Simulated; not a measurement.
`[TeH][SiH]1CO1` and `SS[SiH]1CO1` differ in one atom or group.

PBE0-D4/def2-TZVP geometries, multiplicity 1. Each molecule was computed in one conformer, which needn't be the lowest.

Elements past krypton have def2 core potentials.

```csv
property,`[TeH][SiH]1CO1`
HOMO energy (ωB97M-V/def2-TZVPP) / eV,-8.87
HOMO energy (B3LYP/def2-TZVPP) / eV,-6.58
LUMO energy (PBE0/def2-TZVPP) / eV,-1.02
LUMO energy (PBE/def2-TZVPP) / eV,-1.82
HOMO energy (PBE/def2-TZVPP) / eV,-5.73
LUMO energy (ωB97M-V/def2-TZVPP) / eV,0.81
```

(1) What does the change do to each property? (Best estimate.)

## Answers

(1) The program gave:
| property | `SS[SiH]1CO1` | shift |
| --- | --- | --- |
| HOMO energy (ωB97M-V/def2-TZVPP) / eV | -9.50 | -0.63 |
| HOMO energy (B3LYP/def2-TZVPP) / eV | -7.12 | -0.54 |
| LUMO energy (PBE0/def2-TZVPP) / eV | -1.49 | -0.47 |
| LUMO energy (PBE/def2-TZVPP) / eV | -2.46 | -0.64 |
| HOMO energy (PBE/def2-TZVPP) / eV | -6.14 | -0.41 |
| LUMO energy (ωB97M-V/def2-TZVPP) / eV | 0.58 | -0.23 |

With PBE0 the HOMO falls by 0.55 eV and the LUMO falls by 0.47 eV, so the gap widens by about 0.08 eV. PBE moves the HOMO by -0.41 eV and ωB97M-V by -0.63 eV.

B3LYP here is the variant with VWN-RPA as its local correlation; programs differ in this.

Spin–orbit coupling is left out; it splits and shifts lone-pair levels of the heavy atoms by tenths of an eV.

Positive LUMOs are unbound, so they and the gaps depend on the basis.

Wall-clock times of runs on species here (8 to 9 atoms): PBE0-D4/def2-TZVPP single point (2 runs), 3.4 to 4.3 s each; B97M-V/def2-TZVPP single point, 12 s; wB97M-V/def2-TZVPP single point (2 runs), 11 to 15 s each; PBE0-D4/def2-TZVP relaxation (2 runs), 30 to 49 s each; PBE0-D4/def2-TZVP vibrational analysis, 2.8 min. They ran on 4 threads of Arm Neoverse V1 (where recorded). Some hosts were shared, and the program was a development build.
